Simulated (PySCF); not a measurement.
Ga2(mu-NH2)2(Me)4 (C4H16Ga2N2), SMILES [CH3][Ga]([CH3])[NH2].[Ga]([CH3])([NH2])[CH3] (of the two monomers; the molecule is their bridged dimer), neutral, multiplicity 1.

The structure is a stationary point at PBE0-D3(BJ)/def2-SVP. The isomer is the one that the SMILES or the coordinates give; other isomers of the formula were not compared. Other conformers were not sampled.

Method: PBE/def2-SVP in PySCF.

Symmetry labels are those of the subgroup C2v that the program uses (full group C2v).

Problem. List the valence orbital energies around the gap with their symmetry. (The exact figures need the calculation; the answer reports its results.)

Solution. 
```csv
orbital,symmetry,energy (eV)
HOMO−7,B1,-8.82
HOMO−6,B2,-8.82
HOMO−5,B2,-8.03
HOMO−4,A1,-7.38
HOMO−3,A2,-7.09
HOMO−2,B1,-5.98
HOMO−1,A1,-5.97
HOMO,B1,-5.84
LUMO,A1,0.02
LUMO+1,B2,0.29
LUMO+2,B1,1.14
LUMO+3,A1,1.30
```
